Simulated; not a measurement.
Results of a calculation; reference values are marked as such.
Pa VI, configuration [Rn].

Code: a radial shooting solver on a logarithmic mesh with Libxc functionals. Model: scalar-relativistic Kohn-Sham, PBE, spin-polarised, spherical densities, finite nucleus; Fermi nuclear charge, rms radius 5.6995 fm.

Energy parts (eV):
part                       energy
total                  -739780.79
kinetic                 865093.44
electron-nucleus      -1863546.45
Hartree                 271205.15
exchange-correlation    -12532.93

Orbitals (lengths in bohr, moments of r in powers of bohr; <r^-3> diverges for s and p1/2; r(max) is where P^2 peaks; r(90%) holds 90 % of the orbital's charge):
| orbital | occ. | eigenvalue (eV) | <r^-3> | r(90%) | r(max) |
|---|---|---|---|---|---|
| 1s | 2 | -112943.8 | - | 0.0257 | 0.008291 |
| 2s | 2 | -21077.52 | - | 0.0910 | 0.04913 |
| 2p | 6 | -17597.42 | 45340 | 0.0885 | 0.04184 |
| 3s | 2 | -5343.851 | - | 0.221 | 0.1390 |
| 3p | 6 | -4374.396 | 10950 | 0.231 | 0.1414 |
| 3d | 10 | -3516.030 | 1229 | 0.217 | 0.1156 |
| 4s | 2 | -1393.267 | - | 0.466 | 0.3097 |
| 4p | 6 | -1076.195 | 2861 | 0.506 | 0.3304 |
| 4d | 10 | -751.2672 | 292.0 | 0.539 | 0.3336 |
| 4f | 14 | -405.1722 | 64.79 | 0.562 | 0.2907 |
| 5s | 2 | -349.8617 | - | 0.961 | 0.6461 |
| 5p | 6 | -252.2300 | 669.3 | 1.09 | 0.7170 |
| 5d | 10 | -147.6456 | 55.85 | 1.30 | 0.8119 |
| 6s | 2 | -95.8142 | - | 2.04 | 1.359 |
| 6p | 6 | -70.0044 | 130.9 | 2.42 | 1.587 |

The highest occupied level is 6p at -70.004 eV. The electron density at the nucleus is 6.298e+06 e/bohr^3 (large components only).

Run time: the run behind this needed 0.39 s (wall time) on one thread (processor not recorded).
